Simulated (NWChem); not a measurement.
# CH5NOSi2; SMILES [SiH3][Si@H]1N=CO1

```xyz
10

Si    -0.0058     2.0193     0.2542
Si     0.0814    -0.1525    -0.6305
N      1.1333    -1.3465     0.1803
C      0.0150    -1.8829     0.5250
O     -1.1166    -1.2347     0.0654
H     -0.0535     1.9500     1.7372
H      1.2034     2.7747    -0.1709
H     -1.2170     2.7218    -0.2494
H      0.0685    -0.2032    -2.1165
H     -0.1497    -2.7767     1.1321
```
Atoms are numbered in this order, from 1.

Results from NWChem. Pople sets run with spherical d functions. Structure relaxed at the B3LYP/6-31G* (spherical d) level.

Q: Order these by “orbital gap (eV)”, lowest first: PBE/6-31G*; PBE0/6-31G*; MPW1K/6-31G*; LC-wPBE (HJS exchange hole, range parameter 0.4 per bohr)/6-31G*.

A: PBE/6-31G* (4.40), PBE0/6-31G* (6.83), MPW1K/6-31G* (8.58), LC-wPBE (HJS exchange hole, range parameter 0.4 per bohr)/6-31G* (11.84)
